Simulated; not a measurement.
The structure below was handed to an optimiser as a first guess. [BH3(NH2)]−, start shape: square pyramidal with the centre at the apex.

```xyz
7

B     -0.6022     0.0000     0.5626
N      0.8231     0.0000    -0.1020
H      1.6796     0.0000     0.4332
H      0.9637     0.0000    -1.1022
H     -0.6022     1.0575     0.0695
H     -1.6597     0.0000     0.0695
H     -0.6022    -1.0575     0.0695
```
Charge -1, spin multiplicity 1.

What does the optimisation end at, by PBE/def2-TZVPD, restricted?

After 11 energy evaluations the energy has fallen by 6.18 eV and the intended bonds are there, in a shape that is tetrahedral. The end point (Cs): first-order saddle, 585i cm⁻¹. The lowest imaginary mode moves mainly H4, H3. The symmetry of the start probably held the run here.
Displaced along the imaginary mode, the structure relaxes by a further 0.181 eV and now the bonds are those of the previous point, in a shape that is tetrahedral (now against before: sorted bond angles differing by up to 14°; H–B–N–H torsions 57/64/177° against 0/61/119/180°). The end point (Cs): minimum.

Final geometry:
```xyz
7

B     -0.5715    -0.0185     0.1765
N      0.8800    -0.1925    -0.4213
H      1.5779    -0.0469     0.3170
H      1.0690     0.5586    -1.0947
H     -0.7711     1.0992     0.7297
H     -1.4107    -0.1430    -0.7383
H     -0.7735    -0.9049     1.0311
```

Bonds are judged by distance (1.2 times the sum of covalent radii, 1.32 for bridging hydrogen, 1.5 where pieces are held stiffly; atoms across a flat four-ring of two O, N, S or halogen bridges, and doubly bridged s-block atoms, are not joined).

The first relaxation and Hessian took around 40 core-seconds (rough).
